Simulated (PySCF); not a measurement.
Multinuclear NMR of C5H5ClOP2

Cartesian coordinates in Å; atom numbers follow the order of the lines, from 1:
```xyz
14

C    -2.3928   -0.9275   -0.2137
O    -1.6873    0.2621    0.0249
C    -0.3325    0.1962    0.0338
C     0.2841    1.4258    0.2695
C     1.6298    1.6872    0.3344
P     2.9712    0.5962    0.1497
C     2.1318   -0.8973   -0.1305
Cl    3.1883   -2.2648   -0.3658
P     0.4568   -1.3511   -0.2362
H    -2.1399   -1.3469   -1.1944
H    -3.4490   -0.6662   -0.1857
H    -2.1750   -1.6777    0.5552
H    -0.4053    2.2500    0.4114
H     1.9191    2.7135    0.5251
```

Theoretical values (PySCF 2.14): GFN2-xTB structure, shielding tensors at PBE0/pcSseg-1 (GIAO). Averaged over atoms made equivalent by symmetry, fast rotation or ring inversion, relativity neglected, isolated molecule, a single conformation.

Problem. What are the ³¹P shifts?

Solution. 
```tsv
atoms	environment	σ (ppm)	δ (ppm)
P6	phosphorus bonded to 2 C, in a 6-membered ring	93.4	192.7
P9	phosphorus bonded to 2 C, in a 6-membered ring	125.0	166.5
```

Shieldings were converted by a linear fit to measured shifts: ³¹P (scatter 18.1 ppm rms vs H3PO4, solution or neat liquid). Occasional misses reach two or three times the rms, and more in compound classes unlike the fitted ones.

On a 400 MHz spectrometer ³¹P resonates near 161.9 MHz, so 1 ppm is 161.9 Hz.

Problem. Predict the ¹⁷O NMR data.

Solution. 
```csv
atoms,environment,σ (ppm),δ (ppm)
O2,ether oxygen,164.9,116.5
```

Shieldings were converted by a linear fit to measured shifts: ¹⁷O: δ = 266.70 − 0.911σ (rms 10.7 ppm, 155 shifts, 12.2 ppm with the 3 outliers that the fit left out vs liquid water, solution or neat liquid). A few per cent of atoms miss by over 2 rms, more outside the fitted compound classes.

On a 500 MHz spectrometer ¹⁷O resonates near 67.8 MHz, so 1 ppm is 67.8 Hz.

The PBE0/pcSseg-1 NMR shielding run behind this (14 atoms in its input) took 34 s (wall time) on one thread (processor not recorded).
